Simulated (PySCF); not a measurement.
A survey of 17O NMR shifts

[PySCF: GFN2-xTB structure; σ from GIAO-PBE0/pcSseg-1; rapidly exchanging positions averaged; one computed conformer; non-relativistic; isolated molecule]

Shieldings were converted by a linear fit to measured shifts: 17O (scatter 10.7 ppm rms, 12.2 ppm with the 3 outliers that the fit left out vs liquid water, solution or neat liquid). Occasional misses reach two or three times the rms, and more in compound classes unlike the fitted ones.

**Question.** Give the 17O shifts of `C1COC1`, `CC(C)C1=CCOC1`, `C[C@@H]1CCCCC1=O`, `CC[C@@]12C[C@@H]1[C@@H]2OC`.

**Answer.** 
| compound | environment | δ (ppm) |
| --- | --- | --- |
| C1COC1 | ether oxygen | -24.5 |
| CC(C)C1=CCOC1 | ether oxygen | -19.1 |
| C[C@@H]1CCCCC1=O | ketone oxygen | 560.3 |
| CC[C@@]12C[C@@H]1[C@@H]2OC | ether oxygen | -20.4 |

**Question.** Order these by 17O shift, lowest first.
A. CC(=O)CC1CCC1
B. C1CC(C2COC2)C1
C. C=C[C@@H]1CCO[C@@H]1C

**Answer.** B (-40.3 ppm, ether oxygen), C (25.6 ppm, ether oxygen), A (572.7 ppm, ketone oxygen).

Timing: 7 timed runs behind this (PBE0/pcSseg-1 NMR shielding; inputs of 10 to 20 atoms) needed 6.2 to 70 s of wall time each (median 39 s), on one thread of various AMD EPYC and Arm Neoverse processors (where recorded). Some hosts were shared, so the times are rough.
